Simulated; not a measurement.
Q: The berkelium ion Bk4+, [Rn] 5f7. All-electron calculation, non-relativistic Kohn-Sham, exchange-only PBE, spin-polarised, spherical densities, point nucleus. Program: a radial shooting solver on a logarithmic mesh with Libxc functionals. Every spin shell is full or empty, so the densities are truly spherical. Functionals are evaluated on that one density, not self-consistently. Rank these exchange functionals by their error against the exact value of the orbitals, and give that value: LDA, B88, revPBE, RPBE, OPTX, AM05, G96, EV93, TPSS, SCAN, r2SCAN.

A: Exact: -469.200 hartree. From best to worst, with 100 (|E| - |E exact|)/|E exact| (equal figures are ties): SCAN -0.01, B88 +0.04, r2SCAN -0.24, RPBE -0.25, revPBE -0.27, G96 +0.46, TPSS -0.49, EV93 -0.57, OPTX +2.10, AM05 -3.34, LDA -3.51.

Time and hardware: the run behind this took 0.3 s (wall time) on one thread (processor not recorded).
